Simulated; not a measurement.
Reactions of FH₂HfIO₂ (`[OH][Hf]([OH])([F])[I]`).

Computed with an electronic-structure code on PBE0-D4/def2-TZVP structures; ΔE is electronic, products minus reactants. CCSD(T)/CBS is the MP2 limit (def2-TZVPP, def2-QZVPP) plus CCSD(T) − MP2 in def2-TZVPP, frozen cores. This one scheme is used for every species. DFT in def2-TZVPP. B3LYP here is the variant with VWN-RPA as its local correlation; programs differ in this. def2 core potentials past Kr. For Ga, Hf, I outer-core shells are correlated without core-valence functions, which leaves a few kJ/mol of doubt a bond. Scalar relativity is left out up to krypton. Each species was taken in one conformer, which may not be the lowest.

| reaction | CCSD(T)/CBS(def2) (kJ/mol) |
| --- | --- |
| `[OH][Hf]([OH])([F])[I]` + `OC(O)(O)Cl` → `[OH][Hf]([OH])([OH])[I]` + `OC(O)(F)Cl` | 61 |
| `[OH][Hf]([OH])([F])[I]` + `N=C=O` → `O=C=[N][Hf]([OH])([OH])[F]` + HI | ? |
| `[OH][Hf]([OH])([F])[I]` + H–F → `[OH][Hf]([OH])([F])[F]` + HI | -16 |
| `[OH][Hf]([OH])([F])[I]` + H₂O → `[OH][Hf]([OH])([OH])[F]` + HI | 34 |
| `[OH][Hf]([OH])([F])[I]` + NH₃ → `[NH2][Hf]([OH])([OH])[F]` + HI | 99 |
| `[OH][Hf]([OH])([F])[I]` + H₂O → `[OH][Hf]([OH])([OH])[I]` + H–F | ? |
| `[OH][Hf]([OH])([F])[I]` + ethylmethylamine → `CC[N](C)[Hf]([OH])([OH])[F]` + HI | 97 |
| `[OH][Hf]([OH])([F])[I]` + `[NH2][Ga]([Cl])[Cl]` → `[NH2][Hf]([OH])([OH])[F]` + `[Cl][Ga]([Cl])[I]` | 18 |

Task: Fill in the missing values. (Best estimate.)

Result: Computed: `[OH][Hf]([OH])([F])[I]` + `N=C=O` → `O=C=[N][Hf]([OH])([OH])[F]` + HI: +18.6 kJ/mol; `[OH][Hf]([OH])([F])[I]` + H₂O → `[OH][Hf]([OH])([OH])[I]` + H–F: +46.2 kJ/mol.

Largest T1 diagnostic: 0.018, for `N=C=O`.

Wall-clock times of runs on species here (2 to 18 atoms): PBE0-D4/def2-TZVPP single point (17 runs), 0.15 to 8 s each on 2 to 4 threads, plus one NVIDIA H100 GPU for one of the runs; PBE0-D4/def2-TZVP vibrational analysis (14 runs), 0.8 s to 2.5 min each on 2 to 4 threads. They ran on various AMD EPYC, Arm Neoverse and Intel Xeon processors (where recorded). Some hosts and some GPUs were shared, so the times are rough. The program was a development build.
